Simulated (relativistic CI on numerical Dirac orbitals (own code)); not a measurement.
**Electric-dipole transitions in Lr XLIII**

Method of calculation: Dirac-Coulomb-Breit CI, orbitals from a KLI potential per configuration, QED by a radiative potential, unscaled Slater integrals (own radial code, finite nucleus).

Configurations in the expansion (outside the closed core [Kr]): 4d10.4f14.5s, 4d10.4f14.5p, 4d10.4f14.5d, 4d10.4f13.5s2, 4d10.4f14.5f, 4d10.4f12.5s.5p2, 4d10.4f14.5g, 4d10.4f13.5s.5p, 4d10.4f13.5p2, 4d10.4f12.5s2.5p, 4d10.4f12.5s.5d2, 4d10.4f13.5p.5d, 4d10.4f13.5s.5d, 4d10.4f14.6s, 4d10.4f12.5s2.5d, 4d9.4f14.5s2. Levels of other configurations are missing.

```csv
λ vac (nm),Lower,Upper,A (s⁻¹),log gf,S velocity/length
2.7410,4d10.4f13.5s2 2F°_7/2 [4],4d9.4f14.5s2 2D_5/2 [115],5.14e+12,0.54,0.82
4.0079,4d10.4f13.5s.5p 4D_7/2 [6],4d10.4f13.5s.5d 4F°_7/2 [58],1.73e+12,0.52,0.99
4.0275,4d10.4f13.5s.5p 4D_7/2 [6],4d10.4f13.5s.5d 2H°_9/2 [57],1.37e+12,0.52,1.02
4.0491,4d10.4f13.5s.5p 2G_7/2 [7],4d10.4f13.5s.5d 4G°_9/2 [63],1.42e+12,0.54,1.03
4.0547,4d10.4f13.5p2 2F°_7/2 [16],4d10.4f13.5p.5d 2F_7/2 [132],3.50e+12,0.84,0.94
4.0803,4d10.4f13.5s.5p 2G_7/2 [12],4d10.4f13.5s.5d 2H°_9/2 [78],2.82e+12,0.85,1.02
4.0837,4d10.4f13.5p2 2F°_7/2 [16],4d10.4f13.5p.5d 2G_9/2 [131],3.35e+12,0.92,0.97
4.0839,4d10.4f13.5s.5p 2G_9/2 [8],4d10.4f13.5s.5d 4H°_11/2 [60],2.87e+12,0.94,1.03
4.1404,4d10.4f14.5p 2P°_1/2 [2],4d10.4f14.5d 2D_3/2 [10],2.37e+12,0.39,1.02
4.8009,4d10.4f13.5s2 2F°_7/2 [4],4d10.4f13.5s.5p 2F_7/2 [25],2.02e+12,0.75,1.01
4.8035,4d10.4f13.5s2 2F°_5/2 [5],4d10.4f13.5s.5p 2F_5/2 [33],2.02e+12,0.62,1.01
4.8080,4d10.4f13.5s.5p 4D_7/2 [6],4d10.4f13.5p2 4F°_9/2 [36],1.02e+12,0.55,1.00
4.8405,4d10.4f13.5s2 2F°_5/2 [5],4d10.4f13.5s.5p 2G_7/2 [32],1.96e+12,0.74,1.01
4.8471,4d10.4f13.5s2 2F°_7/2 [4],4d10.4f13.5s.5p 2G_9/2 [24],1.96e+12,0.84,1.01
4.8611,4d10.4f13.5s2 2F°_7/2 [4],4d10.4f13.5s.5p 2D_5/2 [23],1.77e+12,0.58,0.96
4.9024,4d10.4f13.5s.5p 2G_9/2 [8],4d10.4f13.5p2 2H°_11/2 [38],9.13e+11,0.60,1.01
4.9372,4d10.4f14.5s 2S_1/2 [1],4d10.4f14.5p 2P°_3/2 [3],1.38e+12,0.31,0.99
4.9924,4d10.4f13.5s.5p 2G_9/2 [24],4d10.4f13.5p2 4G°_11/2 [145],1.70e+12,0.88,1.00
7.0562,4d10.4f13.5s.5p 4G_11/2 [18],4d10.4f13.5s.5d 4H°_13/2 [80],6.78e+11,0.85,1.01
7.2901,4d10.4f14.5p 2P°_3/2 [3],4d10.4f14.5d 2D_5/2 [15],6.40e+11,0.49,1.00
```

Terms are leading LS components. Brackets give the number of a level in order of energy, since labels repeat. The list gives strong lines, with weight on those to low levels, among the lowest 200 of 1620 levels, so that lines to higher ones, which can be the strongest, are missing. Levels whose partners in the same complex of configurations lie outside the list can be far off, and so can their lines. Rates are taken at the computed energies, electric ones in the length gauge. A velocity-to-length ratio far from 1 marks an uncertain rate.

At this charge energies of transitions that change n are usually good to better than 1 %, and those within a shell (Δn = 0) to a few per cent.

LS names give the leading component of a level, which can be under half, so a name can repeat, a term be missing and a line seem to break the LS rules.

The calculation behind this took 2.8 s of wall time on one thread (processor not recorded).
